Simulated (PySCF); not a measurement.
Identify the unknown among the candidates.

All candidates are C6H10OSi.

| technique | computed result |
| --- | --- |
| 13C NMR | chemical shifts (computed TMS as zero) by class: 148.4 (1 C), 120.8 (1 C), 113.2 (1 C), 84.5 (1 C), 70.1 (1 C), 5.9 (1 C) ppm [GIAO PBE0/pcSseg-1] |
| Dipole | 2.29 D [PBE0/pcSseg-1] |
| Rotational structure | rotational constants A, B, C: 3.373, 0.641, 0.557 GHz [GFN2-xTB] |
| NMR, other nuclei | isotropic shieldings of nuclei other than C and H, by class: 303 (1 O), 402 (1 Si) ppm [GIAO PBE0/pcSseg-1] |
| 1H NMR | chemical shifts (computed TMS as zero) by class: 6.45 (1 H), 5.45 (1 H), 5.37 (1 H), 4.99 (2 H), 4.43 (2 H), 2.09 (3 H) ppm [GIAO PBE0/pcSseg-1] |

Electronic properties: PySCF, gas phase, density fitting. Levels stand in brackets. One conformer (not necessarily the lowest) at the GFN2-xTB geometry, without solvent, vibrations or thermal averaging. GFN2-xTB frequencies show an imaginary mode (23i cm⁻¹), so this geometry is no minimum at that level. NMR classes are plain means over equivalent atoms (diastereotopic ones count apart unless rotation or inversion swaps them), as if these changed places fast.

Question: Which candidate is it?
A. `C=C[SiH2]OC1=CCC1`
B. `CCc1coc([SiH3])c1`
C. `C=CCO[SiH2]C#CC`
D. `[SiH3]O[C@@]12C=CC[C@@H]1C2`

Answer: C. It is `C=CCO[SiH2]C#CC`. Numbering: `[CH2:1]=[CH:2][CH2:3][O:4][SiH2:5][C:6]#[C:7][CH3:8]`. Its formula, C6H10OSi, gives 3 degrees of unsaturation: 0 rings and 3 π bonds in the structure found. 6 carbons fall into 6 classes; from least to most shielded: alkene CH carbon [C2] (148.4 ppm), terminal =CH2 carbon [C1] (120.8 ppm), alkyne carbon [C7] (113.2 ppm), alkyne carbon [C6] (84.5 ppm), sp3 carbon bound to oxygen [C3] (70.1 ppm), propargylic carbon [C8] (5.9 ppm). Hydrogen classes from least to most shielded: 1 H on an alkene CH carbon, C2 (6.45 ppm), 1 H on a terminal =CH2 carbon, C1 (5.45 ppm), 1 H on a terminal =CH2 carbon, C1 (5.37 ppm), 2 H on an oxygen-bound silicon, Si5 (4.99 ppm), 2 H on an sp3 carbon bound to oxygen, C3 (4.43 ppm, a mean of values up to 0.7 ppm apart in this geometry), 3 H on a propargylic carbon, C8 (2.09 ppm). The other shieldings belong to: 303 ppm, silyl ether oxygen [O4]; 402 ppm, oxygen-bound silicon [Si5]. The optimised geometry has point group C1 and is an asymmetric top.

The others, at the same levels:
- `CCc1coc([SiH3])c1` fails: its computed 13C shifts are 153.2 (1 C), 151.2 (1 C), 135.8 (1 C), 131.9 (1 C), 22.9 (1 C), 22.0 (1 C) ppm, 1H shifts are 7.73 (1 H), 6.97 (1 H), 4.43 (3 H), 2.57 (2 H), 1.20 (3 H) ppm and rotational constant A is 4.796 GHz (against 3.373 GHz).
- `[SiH3]O[C@@]12C=CC[C@@H]1C2` fails: its computed 13C shifts are 143.0 (1 C), 135.7 (1 C), 73.7 (1 C), 41.3 (1 C), 27.8 (1 C), 25.4 (1 C) ppm, 1H shifts are 6.40 (1 H), 5.52 (1 H), 4.87 (3 H), 2.86 (1 H), 2.21 (1 H), 1.80 (1 H), 1.35 (1 H), 0.04 (1 H) ppm and smallest rotational constant is 1.111 GHz (against 0.557 GHz).
- `C=C[SiH2]OC1=CCC1` fails: its computed 13C shifts are 154.7 (1 C), 143.5 (1 C), 142.6 (1 C), 109.5 (1 C), 33.8 (1 C), 20.7 (1 C) ppm, 1H shifts are 6.59 (1 H), 6.55 (1 H), 6.00 (1 H), 5.33 (2 H), 4.80 (1 H), 2.74 (2 H), 2.13 (2 H) ppm and rotational constant A is 7.320 GHz (against 3.373 GHz).

Each candidate is one conformer, not necessarily the lowest. The conformers computed, where there is a choice (atom-mapped SMILES and torsion angles):
- `[CH2:1]=[CH:2][CH2:3][O:4][SiH2:5][C:6]#[C:7][CH3:8]`: C1–C2–C3–O4 133°, C2–C3–O4–Si5 180°, C3–O4–Si5–C6 -59°
- `[CH3:1][CH2:2][c:3]1[cH:4][o:5][c:6]([SiH3:7])[cH:8]1`: C1–C2–C3–C4 91°
- `[CH2:1]=[CH:2][SiH2:3][O:4][C:5]1=[CH:6][CH2:7][CH2:8]1`: C1–C2–Si3–O4 178°, C2–Si3–O4–C5 180°, Si3–O4–C5–C6 178°

The conformers of `[SiH3]O[C@@]12C=CC[C@@H]1C2` aren't listed.

Cost: 7 timed runs behind this (inputs of 18 atoms) took 30 s to 2.2 min of wall time each (median 79 s), on one thread of various AMD EPYC and Arm Neoverse processors. The hosts were shared with other jobs, which can slow a run.
